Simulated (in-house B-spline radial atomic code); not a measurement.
Spin-orbit splittings of orbital energies (j = l + 1/2 less j = l - 1/2) and ratios of mean radii (lower j over upper j) along the 61-electron series, configuration [Kr] 4d10 4f14 5s1. Computed with an all-electron radial atomic-structure program (B-spline basis): Dirac-Hartree-Fock, average of the configuration, finite nuclei.

For ions that NIST doesn't list, the configuration is carried over from the isoelectronic series.

| ion | Z | splitting of 4p (eV) | radius ratio of 4p | splitting of 3p (eV) | radius ratio of 3p | splitting of 4d (eV) | radius ratio of 4d |
| --- | --- | --- | --- | --- | --- | --- | --- |
| Po23+ | 84 | 142.79 | 0.92114 | 560.95 | 0.90591 | 27.211 | 0.97542 |
| At24+ | 85 | 152.79 | 0.91935 | 595.69 | 0.90334 | 29.102 | 0.975 |
| Rn25+ | 86 | 163.39 | 0.91752 | 632.26 | 0.90072 | 31.093 | 0.97458 |
| Fr26+ | 87 | 174.6 | 0.91564 | 670.76 | 0.89804 | 33.188 | 0.97415 |
| Ra27+ | 88 | 186.47 | 0.91371 | 711.28 | 0.8953 | 35.389 | 0.9737 |
| Ac28+ | 89 | ? | ? | ? | ? | ? | ? |
| Th29+ | 90 | ? | ? | ? | ? | ? | ? |
| Pa30+ | 91 | 226.32 | 0.90764 | 846.01 | 0.88674 | 42.67 | 0.9723 |
| U31+ | 92 | 241.14 | 0.90552 | 895.63 | 0.88377 | 45.336 | 0.97182 |
| Np32+ | 93 | 256.8 | 0.90334 | 947.88 | 0.88072 | 48.126 | 0.97132 |
| Pu33+ | 94 | 273.32 | 0.90111 | 1002.76 | 0.87762 | 51.047 | 0.97082 |
| Am34+ | 95 | 290.77 | 0.89882 | 1060.52 | 0.87444 | 54.101 | 0.9703 |
| Cm35+ | 96 | 309.2 | 0.89647 | 1121.29 | 0.8712 | 57.292 | 0.96978 |
| Bk36+ | 97 | 328.64 | 0.89407 | 1185.17 | 0.86788 | 60.626 | 0.96924 |
| Cf37+ | 98 | 349.15 | 0.8916 | 1252.33 | 0.86448 | 64.105 | 0.9687 |
| Es38+ | 99 | 370.79 | 0.88907 | 1322.96 | 0.86101 | 67.735 | 0.96815 |
| Fm39+ | 100 | 393.62 | 0.88647 | 1397.23 | 0.85746 | 71.521 | 0.96758 |
| Md40+ | 101 | 417.69 | 0.8838 | 1475.36 | 0.85383 | 75.465 | 0.96701 |
| No41+ | 102 | ? | ? | ? | ? | ? | ? |
| Lr42+ | 103 | 469.87 | 0.87826 | 1643.93 | 0.8463 | 83.852 | 0.96585 |
| Rf43+ | 104 | 498.12 | 0.87538 | 1734.87 | 0.84241 | 88.303 | 0.96525 |
| Db44+ | 105 | 527.93 | 0.87242 | 1830.56 | 0.83841 | 92.932 | 0.96464 |
| Sg45+ | 106 | 559.36 | 0.86938 | 1931.27 | 0.83432 | 97.744 | 0.96402 |
| Bh46+ | 107 | 592.53 | 0.86626 | 2037.28 | 0.83012 | 102.74 | 0.9634 |

(1) Fill in the row of Ac28+.

(2) Fill in the row of Th29+.

(3) Fill in the row of No41+.

(4) With what power of Z does the column «splitting of 3p (eV)» change over this range?

## Answers

(1) splitting of 4p (eV): 199.02; radius ratio of 4p: 0.91174; splitting of 3p (eV): 753.93; radius ratio of 3p: 0.8925; splitting of 4d (eV): 37.701; radius ratio of 4d: 0.97324.

(2) splitting of 4p (eV): 212.29; radius ratio of 4p: 0.90972; splitting of 3p (eV): 798.79; radius ratio of 3p: 0.88965; splitting of 4d (eV): 40.126; radius ratio of 4d: 0.97278.

(3) splitting of 4p (eV): 443.09; radius ratio of 4p: 0.88107; splitting of 3p (eV): 1557.53; radius ratio of 3p: 0.85011; splitting of 4d (eV): 79.574; radius ratio of 4d: 0.96643.

(4) A fit of the logarithm of its size against log Z from Z = 84 to 107 has slope 5.32. An unscreened hydrogenic electron would give 4 at low Z; screening and relativity both raise the apparent power.

Time and hardware: 24 timed runs behind this needed 0.65 to 1.6 s of wall time each (median 0.94 s), on one thread (processor not recorded).
